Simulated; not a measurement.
CH₆CuNSe⁻, that is Cu(NH3)(SeMe) with one electron more, relaxed as a doublet with UKS PBE-D4/def2-SVPD, starting from the PBE-D4/def2-SVP geometry of the neutral singlet. Force threshold 0.02 eV/Å.

The highest occupied level of the relaxed charge -1 doublet lies above zero (up to 1.90 eV). Energy differences put its binding near zero (-0.03 eV; each at its own geometry, to the charge 0 singlet, at PBE0-D4/def2-TZVPD), which leaves it undecided. The relaxation made no stability test and no search for a lower SCF solution. No other spin state of charge -1 was run.

Start:

```csv
atom,x (Å),y (Å),z (Å)
Cu1,0.456,-0.037,-0.814
N2,2.208,0.842,-0.852
H3,2.892,0.398,-0.220
H4,2.162,1.837,-0.584
H5,2.622,0.813,-1.797
Se6,-1.537,-1.066,-0.859
C7,-2.105,-0.735,1.016
H8,-1.406,-1.198,1.739
H9,-3.102,-1.201,1.143
H10,-2.192,0.347,1.228
```

(1) Estimate the energy that the relaxation releases and the steps that it takes.

(2) Does the start keep its bonding?

(3) Predict the relaxed structure.

Answers

(1) 2.6 kJ/mol, in 5 steps; 17 s on 4 threads of Arm Neoverse V1 on a shared host. No frequencies were taken in this run, so the end may be a saddle point.

(2) By distances, no bond broke or formed. The bond that changes most is Cu1–Se6, from 2.24 to 2.29 Å (atoms count from 1).

(3) 
```tsv
atom	x (Å)	y (Å)	z (Å)
Cu1	0.455	-0.040	-0.812
N2	2.199	0.837	-0.854
H3	2.882	0.393	-0.199
H4	2.139	1.841	-0.567
H5	2.652	0.830	-1.799
Se6	-1.579	-1.097	-0.878
C7	-2.108	-0.739	1.011
H8	-1.380	-1.194	1.709
H9	-3.108	-1.180	1.189
H10	-2.152	0.349	1.200
```
Bond lengths: 1 × Cu–N 1.95 Å; 1 × C–Se 1.99 Å; 1 × Cu–Se 2.29 Å; 3 × H–N 1.05 Å; 3 × C–H 1.11 Å.
